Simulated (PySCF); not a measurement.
Isomers of C5H8Cl2Si.

All values: wB97X-D/def2-SVPD (PySCF) at GFN2-xTB geometries, gas phase, one conformer each. Core orbitals are frozen in the response; Δα² is half the sum of the squared differences of the principal polarisabilities.

**Question.** Rank by dipole moment, highest first.
A. `C[C@@H]1[SiH2][C@@H](Cl)C=C1Cl`
B. `[Cl:1][C:2]1=[CH:3][SiH2:4][CH2:5][C@@H:6]([Cl:7])[CH2:8]1` with C2–C3–Si4–C5 5°, C3–Si4–C5–C6 -35°, Si4–C5–C6–Cl7 -57°, C5–C6–C8–C2 -59°
C. `[CH2:1]=[C:2]=[C:3]([SiH2:4][CH3:5])[CH:6]([Cl:7])[Cl:8]` with C2–C3–Si4–C5 24°, C2–C3–C6–Cl7 -7°
D. `[Cl:1][CH:2]([Cl:3])[CH:4]=[C:5]1[CH2:6][SiH2:7][CH2:8]1` with Cl1–C2–C4–C5 119°
E. `[CH3:1][CH2:2][C:3]#[C:4][SiH2:5][CH:6]([Cl:7])[Cl:8]` with C4–Si5–C6–Cl7 -59°
F. `[Cl:1][CH:2]([Cl:3])[SiH2:4][C:5]1=[CH:6][CH2:7][CH2:8]1` with Cl1–C2–Si4–C5 59°, C2–Si4–C5–C6 -166°

**Answer.** D (3.41 D), E (3.23 D), C (2.73 D), B (2.52 D), A (2.30 D), F (1.73 D).

**Question.** Rank by mean static polarisability, highest first.
A. `[Cl:1][CH:2]([Cl:3])[CH:4]=[C:5]1[CH2:6][SiH2:7][CH2:8]1` with Cl1–C2–C4–C5 119°
B. `C[C@@H]1[SiH2][C@@H](Cl)C=C1Cl`
C. `Cl[C@@H]1[C@H]2C[SiH2][C@]1(Cl)C2`
D. `[CH3:1][SiH2:2][C@@H:3]1[C:4]([Cl:5])=[CH:6][C@@H:7]1[Cl:8]` with C1–Si2–C3–C4 31°

**Answer.** A (17.01 Å³), B (16.33 Å³), D (16.03 Å³), C (15.41 Å³).

**Question.** Rank by polarisability anisotropy Δα, lowest first.
A. `[Cl:1][C:2]1=[CH:3][SiH2:4][CH2:5][C@@H:6]([Cl:7])[CH2:8]1` with C2–C3–Si4–C5 5°, C3–Si4–C5–C6 -35°, Si4–C5–C6–Cl7 -57°, C5–C6–C8–C2 -59°
B. `[C@@]12(Cl)C[C@H](C[SiH2]2)[C@H]1Cl`
C. `[Cl:1][CH:2]([Cl:3])[CH:4]=[C:5]1[CH2:6][SiH2:7][CH2:8]1` with Cl1–C2–C4–C5 119°
D. `[CH3:1][SiH2:2][C@@H:3]1[C:4]([Cl:5])=[CH:6][C@H:7]1[Cl:8]` with C1–Si2–C3–C4 -75°
E. `[SiH2]1[C@@H](C)C(Cl)=C[C@@H]1Cl`
F. `[CH3:1][CH2:2][C:3]#[C:4][SiH2:5][CH:6]([Cl:7])[Cl:8]` with C4–Si5–C6–Cl7 -59°

**Answer.** B (3.52 Å³), A (4.38 Å³), D (5.85 Å³), E (6.39 Å³), C (8.16 Å³), F (8.74 Å³).

All values together:

```json
{"SMILES": "ClC(Cl)C=C1C[SiH2]C1", "μ (D)": "3.41", "HOMO (eV)": "-9.25", "LUMO (eV)": "0.92", "α (Å³)": "17.01", "Δα (Å³)": "8.16"}
{"SMILES": "Cl[C@@H]1[C@H]2C[SiH2][C@]1(Cl)C2", "μ (D)": "3.69", "HOMO (eV)": "-9.44", "LUMO (eV)": "1.49", "α (Å³)": "15.41", "Δα (Å³)": "3.52"}
{"SMILES": "C[SiH2][C@@H]1C(Cl)=C[C@H]1Cl", "μ (D)": "1.70", "HOMO (eV)": "-9.16", "LUMO (eV)": "1.13", "α (Å³)": "16.34", "Δα (Å³)": "5.85"}
{"SMILES": "ClC(Cl)[SiH2]C1=CCC1", "μ (D)": "1.73", "HOMO (eV)": "-9.29", "LUMO (eV)": "1.30", "α (Å³)": "16.11", "Δα (Å³)": "3.21"}
{"SMILES": "C[C@@H]1[SiH2][C@@H](Cl)C=C1Cl", "μ (D)": "2.30", "HOMO (eV)": "-9.22", "LUMO (eV)": "0.99", "α (Å³)": "16.33", "Δα (Å³)": "6.39"}
{"SMILES": "ClC1=C[SiH2]C[C@@H](Cl)C1", "μ (D)": "2.52", "HOMO (eV)": "-9.27", "LUMO (eV)": "1.11", "α (Å³)": "15.94", "Δα (Å³)": "4.38"}
{"SMILES": "[SiH3]C[C@@]1(Cl)[C@@H]2[C@@H](Cl)[C@@H]21", "μ (D)": "2.26", "HOMO (eV)": "-9.97", "LUMO (eV)": "1.86", "α (Å³)": "15.97", "Δα (Å³)": "6.09"}
{"SMILES": "ClC(Cl)C1=C[SiH2]CC1", "μ (D)": "1.76", "HOMO (eV)": "-9.62", "LUMO (eV)": "0.71", "α (Å³)": "16.35", "Δα (Å³)": "5.75"}
{"SMILES": "C[SiH2][C@@H]1C(Cl)=C[C@@H]1Cl", "μ (D)": "0.86", "HOMO (eV)": "-9.22", "LUMO (eV)": "1.20", "α (Å³)": "16.03", "Δα (Å³)": "4.11"}
{"SMILES": "C=C=C([SiH2]C)C(Cl)Cl", "μ (D)": "2.73", "HOMO (eV)": "-9.68", "LUMO (eV)": "0.95", "α (Å³)": "17.22", "Δα (Å³)": "6.69"}
{"SMILES": "C[C@@H]1[SiH2][C@H](Cl)C=C1Cl", "μ (D)": "2.07", "HOMO (eV)": "-9.20", "LUMO (eV)": "0.93", "α (Å³)": "16.23", "Δα (Å³)": "4.94"}
{"SMILES": "CCC#C[SiH2]C(Cl)Cl", "μ (D)": "3.23", "HOMO (eV)": "-9.67", "LUMO (eV)": "1.15", "α (Å³)": "16.90", "Δα (Å³)": "8.74"}
```

Conformers: `[Cl:1][CH:2]([Cl:3])[CH:4]=[C:5]1[CH2:6][SiH2:7][CH2:8]1` with Cl1–C2–C4–C5 119°; `[CH3:1][SiH2:2][C@@H:3]1[C:4]([Cl:5])=[CH:6][C@H:7]1[Cl:8]` with C1–Si2–C3–C4 -75°; `[Cl:1][CH:2]([Cl:3])[SiH2:4][C:5]1=[CH:6][CH2:7][CH2:8]1` with Cl1–C2–Si4–C5 59°, C2–Si4–C5–C6 -166°; `[Cl:1][C:2]1=[CH:3][SiH2:4][CH2:5][C@@H:6]([Cl:7])[CH2:8]1` with C2–C3–Si4–C5 5°, C3–Si4–C5–C6 -35°, Si4–C5–C6–Cl7 -57°, C5–C6–C8–C2 -59°; `[SiH3:1][CH2:2][C@@:3]1([Cl:4])[C@@H:5]2[C@@H:6]([Cl:7])[C@H:8]12` with Si1–C2–C3–Cl4 -56°; `[Cl:1][CH:2]([Cl:3])[C:4]1=[CH:5][SiH2:6][CH2:7][CH2:8]1` with Cl1–C2–C4–C5 122°, C4–C5–Si6–C7 -9°, C5–Si6–C7–C8 16°, Si6–C7–C8–C4 -19°, C2–C4–C8–C7 -167°; `[CH3:1][SiH2:2][C@@H:3]1[C:4]([Cl:5])=[CH:6][C@@H:7]1[Cl:8]` with C1–Si2–C3–C4 31°; `[CH2:1]=[C:2]=[C:3]([SiH2:4][CH3:5])[CH:6]([Cl:7])[Cl:8]` with C2–C3–Si4–C5 24°, C2–C3–C6–Cl7 -7°; `[CH3:1][C@@H:2]1[SiH2:3][C@H:4]([Cl:5])[CH:6]=[C:7]1[Cl:8]` with C1–C2–Si3–C4 -107°, C2–Si3–C4–Cl5 103°, Si3–C4–C6–C7 10°, C1–C2–C7–C6 112°; `[CH3:1][CH2:2][C:3]#[C:4][SiH2:5][CH:6]([Cl:7])[Cl:8]` with C4–Si5–C6–Cl7 -59°.

Time and hardware: 12 timed runs behind this (TDDFT wB97X-D/def2-SVPD; inputs of 16 atoms) took 40 s to 2.2 min of wall time each (median 2 min), on one thread of various AMD EPYC and Arm Neoverse processors. The hosts were shared with other jobs, which can slow a run.
